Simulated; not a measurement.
Reactions of C₂H₆BClS, SMILES `CCSBCl`.

Program: an electronic-structure code. Geometries: PBE0-D4/def2-TZVP. ΔE: electronic, gas phase. CBS: MP2 limit from def2 TZ/QZ plus the TZ coupled-cluster correction, frozen cores. This one scheme is used for every species. Functionals use def2-TZVPP. Triplets are unrestricted, without spin–orbit coupling. Each species was taken in one conformer, which may not be the lowest.

```csv
reaction,PBE-D4 (kJ/mol),HF/CBS(def2) (kJ/mol),CCSD(T)/CBS(def2) (kJ/mol)
`CCSBCl` + `OC(F)(F)F` → `FC(F)(F)OBCl` + `CCS`,-10,-49,-21
`CCSBCl` + `B1CN1` → `CCN1BC1` + `SBCl`,8,-5,8
`CCSBCl` + CH₃SH → `CSBCl` + `CCS`,5,1,6
`CCSBCl` → `CSBCl` + `[CH2]` (triplet),450,292,446
`CCSBCl` + `OCS` → `SCOBCl` + `CCS`,-44,-76,-51
`CCSBCl` + `CC1C=C1` → `CC1=CC1C` + `CSBCl`,-19,-20,-11
`CCSBCl` + `BNB` → `BN(B)CC` + `SBCl`,31,24,28
`CCSBCl` + H₂ → `CSBCl` + CH₄,-57,-82,-57
`CCSBCl` + HCl → `ClBCl` + `CCS`,11,-12,8
`CCSBCl` + `SCc1ccccc1` → `CSCc1ccccc1` + `CSBCl`,6,10,9
```

Largest T1 diagnostic: 0.013, for `B1CN1`.

Wall-clock times of runs on species here: PBE0-D4/def2-TZVP vibrational analysis (17 runs), 0.15 s to 2.7 min each. They ran on 2 to 4 threads of various AMD EPYC, Arm Neoverse and Intel Xeon processors (where recorded), plus one NVIDIA H100 GPU for one of the runs. Some shared hosts and GPUs; development build.
